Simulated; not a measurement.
`OB(O)CF` → `[CH2]` (triplet) + `OB(O)F`  (formal loss of a carbene)

Isolated molecules relaxed with PBE0-D4/def2-TZVP; ΔE leaves out vibrations. CCSD(T)/CBS is the MP2 limit (def2-TZVPP, def2-QZVPP) plus CCSD(T) − MP2 in def2-TZVPP, frozen cores. This one scheme is used for every species. Functionals use def2-TZVPP. B3LYP here is the variant with VWN-RPA as its local correlation; programs differ in this. Triplets are unrestricted, without spin–orbit coupling. One conformer a species, not always the lowest.

| level | ΔE (kJ/mol) |
| --- | --- |
| r2SCAN0-D4 | 194.7 |
| BLYP | 219.6 |
| B3LYP | 216.3 |
| CCSD(T)/def2-SVP | 198.2 |

(1) What does CCSD(T)/CBS give? (Best estimate.)

Largest T1 diagnostic among the species: 0.012.

Results:

(1) The program gave: +223.7 kJ/mol. The listed levels differ from it by -29.0, -4.1, -7.4, -25.5 kJ/mol.

In def2-TZVPP, CCSD(T) changes the Hartree–Fock value by +138.1 kJ/mol (the triples alone add +11.8 kJ/mol) and MP2 changes it by +142.6 kJ/mol. From BLYP to BHLYP (50 % exact exchange), in def2-TZVPP and without D4, ΔE moves by −20.0 kJ/mol.

CCSD(T)/CBS has its own doubt, a few kJ/mol and more with outer-core shells, so smaller differences from it don't rank the levels.

Wall times of runs on species here (3 to 9 atoms): PBE0-D4/def2-TZVPP single point (3 runs), 0.5 to 3.3 s each; PBE0-D4/def2-TZVP vibrational analysis (3 runs), 1.9 s to 2.3 min each. They ran on 2 threads of AMD EPYC 7R13 or Arm Neoverse V1 (where recorded). Some hosts were shared, so the times are rough. The program was a development build.
